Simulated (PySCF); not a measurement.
Structure problem from calculated spectra and properties.

Elements present: C, H and O. Monoisotopic mass: 96.0211 u.

- 1H NMR: chemical shifts (computed TMS as zero) by class: 6.54 (1 H), 6.33 (1 H), 6.30 (1 H), 6.28 (1 H) ppm [GIAO PBE0/pcSseg-1]
- Triplet: lowest triplet excitation (Tamm–Dancoff): 3.11 eV [TDA PBE0/def2-SVPD]
- 13C NMR: chemical shifts (computed TMS as zero) by class: 158.5 (1 C), 146.4 (1 C), 123.3 (1 C), 92.5 (1 C), 90.1 (1 C) ppm [GIAO PBE0/pcSseg-1]
- NMR, other nuclei: isotropic shieldings of nuclei other than C and H, by class: -123 (1 O), 119 (1 O) ppm [GIAO PBE0/pcSseg-1]
- UV, strongest line: among the 6 lowest singlet transitions: S2 at 5.04 eV (246 nm, f = 0.437) [TDDFT PBE0/def2-SVPD]
- Rotational structure: rotational constants A, B, C: 9.332, 1.150, 1.024 GHz [GFN2-xTB]
- Polarisability: 74.1 au [PBE0/def2-SVPD]

Electronic properties: PySCF, gas phase, density fitting. Levels stand in brackets. Geometry: GFN2-xTB, one conformer, isolated molecule. NMR values are class means; diastereotopic atoms form classes of their own.

**Question.** Which formula fits the mass and the elements?

**Answer.** C5H4O2 (calculated 96.0211). No other formula that holds each of these elements comes within 0.0003 u with a fitting electron parity and a possible valence count.

**Question.** Give a SMILES that accounts for the data.

**Answer.** Numbering: `[CH2:1]=[CH:2][C:3]#[C:4][C:5](=[O:6])[OH:7]`. Its formula, C5H4O2, gives 4 degrees of unsaturation: 0 rings and 4 π bonds in the structure found. 5 carbons fall into 5 classes; from least to most shielded: carboxylic acid carbon [C5] (158.5 ppm), terminal =CH2 carbon [C1] (146.4 ppm), alkene CH carbon [C2] (123.3 ppm), alkyne carbon [C3] (92.5 ppm), alkyne carbon [C4] (90.1 ppm). Hydrogen classes from least to most shielded: 1 H on a terminal =CH2 carbon, C1 (6.54 ppm), 1 H on a terminal =CH2 carbon, C1 (6.33 ppm), 1 H on an acid hydroxyl oxygen, O7 (6.30 ppm), 1 H on an alkene CH carbon, C2 (6.28 ppm). The other shieldings belong to: -123 ppm, acid carbonyl oxygen [O6]; 119 ppm, acid hydroxyl oxygen [O7]. The optimised geometry has point group Cs and is an asymmetric top. Structure: `C=CC#CC(=O)O`. Computed isomers that give other values at the same levels: `O=Cc1ccoc1` (static isotropic polarisability: 62.1 au); `O=c1ccocc1` (13C chemical shifts (computed TMS as zero) by class: 176.8 (1 C), 159.8 (2 C), 127.7 (2 C) ppm); `O=Cc1ccco1` (13C chemical shifts (computed TMS as zero) by class: 182.3 (1 C), 160.3 (1 C), 152.6 (1 C), 124.6 (1 C), 119.8 (1 C) ppm). The assignments are read from this structure; whether some other isomer fits the data as well wasn't checked.

Shape of the structure used: `[CH2:1]=[CH:2][C:3]#[C:4][C:5](=[O:6])[OH:7]`: H–O7–C5–C4 180°.

Wall-clock times with 11 atoms in the input: PBE0/pcSseg-1 NMR shielding (3 runs), 10 to 22 s each; TDDFT PBE0/def2-SVPD (2 runs), 18 to 35 s each. They ran on one thread of Intel Xeon at 2.7 GHz (where recorded). The times give a sense of scale, and aren't a controlled comparison. Some hosts were shared, so the times are rough.
